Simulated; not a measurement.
Mo2+, configuration [Kr] 4d4. All-electron calculation, scalar-relativistic Kohn-Sham, BP86, spin-polarised, spherical densities, finite nucleus; open shells are filled with parallel spins first (spin-orbit coupling, left out, can overturn this in heavy ions); Fermi nuclear charge, rms radius 4.4091 fm. Program: a radial shooting solver on a logarithmic mesh with Libxc functionals.

Radial electron density D(r) = 4 pi r^2 rho(r):

r (bohr),D(r) (e/bohr),spin D(r)
0.001586,1.903,-0.0000647
0.002115,3.149,-0.000107
0.002798,5.067,-0.000172
0.003732,8.104,-0.000274
0.004938,12.48,-0.000421
0.006587,18.80,-0.000632
0.008715,26.80,-0.000900
0.01162,36.37,-0.00123
0.01538,45.43,-0.00156
0.02051,51.84,-0.00191
0.02714,52.82,-0.00231
0.0362,48.75,-0.00288
0.0479,45.01,-0.00289
0.06337,48.54,0.00219
0.08452,59.75,0.0282
0.1118,65.66,0.104
0.1492,55.70,0.261
0.1974,42.27,0.460
0.2632,44.17,0.561
0.3483,50.07,0.387
0.4645,37.38,0.0483
0.6146,18.07,0.0960
0.8198,11.36,0.992
1.085,11.41,2.22
1.447,7.856,2.63
1.914,3.449,1.88
2.533,1.080,0.849
3.378,0.2270,0.214
4.469,0.02797,0.0277
5.961,0.001375,0.00137

D(r) has 4 maxima, at r = 0.0247, 0.109, 0.340, 1.00 bohr, and minima at 0.0495, 0.219, 0.846 bohr, inside which lie 2.02, 11.07, 29.32 electrons.

Run time: the run behind this needed 0.29 s of wall time on one thread (processor not recorded).
